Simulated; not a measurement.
Program: an electronic-structure code.

input.yaml

```yaml
crystal:
  lattice:
    - [6.64, 0.0, 0.0]
    - [-3.32, 5.750409, 0.0]
    - [0.0, 0.0, 15.15]
  atoms:
    - { symbol: W, position: [0.02040668, -0.0042325, 0.16521795] }
    - { symbol: Se, position: [0.35373299, 0.16232894, 0.27512868] }
    - { symbol: Se, position: [0.3525222, 0.16320072, 0.05440494] }
    - { symbol: W, position: [0.02124041, 0.49788575, 0.16481983] }
    - { symbol: Se, position: [0.35299599, 0.66299938, 0.2755214] }
    - { symbol: Se, position: [0.35283018, 0.66176202, 0.05400834] }
    - { symbol: W, position: [0.51732529, -0.00579913, 0.16403478], spin: 0.09 }
    - { symbol: Se, position: [0.85411584, 0.16354575, 0.27318957], spin: 0.1 }
    - { symbol: Se, position: [0.85347247, 0.16293529, 0.05497909] }
    - { symbol: W, position: [0.51939867, 0.49630553, 0.16516299] }
    - { symbol: Se, position: [0.85271877, 0.66252468, 0.27559534] }
    - { symbol: Se, position: [0.85268132, 0.66289796, 0.05477501] }
    - { symbol: S, position: [0.00741984, 0.20229265, 0.43947276], spin: 0.09 }
    - { symbol: H, position: [-0.13162996, 0.29232095, 0.45761672] }
magnetization:
  spin_polarized: true
basis:
  ecutwfc: 420.0
kpoints:
  mp_grid: { grid: [2, 2, 1] }
hamiltonian:
  xc: pbe
  dispersion: d3bj
scf:
  occupations: { method: gaussian, width: 0.02 }
  lower_state_search: "off"
  max_iter: 79
neb:
  images: 3
  f_tol: 0.05
  max_iterations: 8
  order_check: false
  final_atoms:
    - { symbol: W, position: [0.01939866, -0.0036945, 0.16516299] }
    - { symbol: Se, position: [0.35271876, 0.16252465, 0.27559534] }
    - { symbol: Se, position: [0.35268131, 0.16289793, 0.05477501] }
    - { symbol: W, position: [0.01732528, 0.49420084, 0.16403478] }
    - { symbol: Se, position: [0.35411583, 0.66354572, 0.27318957] }
    - { symbol: Se, position: [0.35347246, 0.66293526, 0.05497909] }
    - { symbol: W, position: [0.5212404, -0.00211428, 0.16481983] }
    - { symbol: Se, position: [0.85299598, 0.16299935, 0.2755214] }
    - { symbol: Se, position: [0.85283017, 0.16176199, 0.05400834] }
    - { symbol: W, position: [0.52040667, 0.49576747, 0.16521795] }
    - { symbol: Se, position: [0.85373298, 0.66232891, 0.27512868] }
    - { symbol: Se, position: [0.85252219, 0.66320069, 0.05440494] }
    - { symbol: S, position: [0.50741983, 0.70229262, 0.43947276] }
    - { symbol: H, position: [0.36837003, 0.79232092, 0.45761672] }
  spring: -5.0
```

Launched with:

```bash
$ dft run input.yaml --threads 4 --pin off --max-ram 10240MiB --backend cpu --events-out ev --progress --plain --runs-dir out
```

**Question.** Does this input run?

**Answer.** The input was rejected before any iteration.

```
Error: invalid value for `neb.spring`: must be finite and > 0; got -5 eV/Å²
```

Time and hardware: the PBE-D3(BJ) path search behind this (14 atoms in its input) lasted 0.03 s of wall time on 4 threads of Arm Neoverse V1. The host was shared, so the time is rough. The program was a development build.
